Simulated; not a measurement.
A geometry optimisation of CBInO with r2SCAN-D4/def2-SVP

The starting geometry of this gas-phase triplet was optimised with GFN2-xTB as a singlet.

| atom | x (Å) | y (Å) | z (Å) |
| --- | --- | --- | --- |
| C | 0.8156 | 0.2226 | -0.0358 |
| B | -0.1527 | 1.1576 | 0.1895 |
| In | -1.2762 | -1.1152 | -0.4277 |
| O | 1.0193 | -0.8923 | -0.5819 |

Task: Predict what it relaxes into with r2SCAN-D4/def2-SVP.

Result: A bond breaks, leaving `O=C=[B][In]`. Distances that change by over a tenth: C1–In3 (2.51 → 3.83 Å). Contacts that open: In3–O4 (2.31 → 5.00 Å).

The energy falls by 1.19 eV over 19 steps:

```tsv
step	E − E(last) (eV)
1	1.193
3	0.682
5	0.499
7	0.319
9	0.159
11	0.057
13	0.003
15	0.000
17	0.000
19	0.000
```

Final geometry (Å):

```xyz
4

C     1.1253   -0.0781   -0.2531
B    -0.3231   -0.1908   -0.1934
In   -2.6871   -0.3711   -0.1079
O     2.2909    0.0126   -0.3015
```

The end wasn't checked by frequencies. Open shells are spin-unrestricted. The triplet needn't be the ground state. Atoms past krypton carry core potentials, without spin–orbit terms. Run with an electronic-structure code, 4.7 min on 1 thread of Arm Neoverse N1, on a shared host.
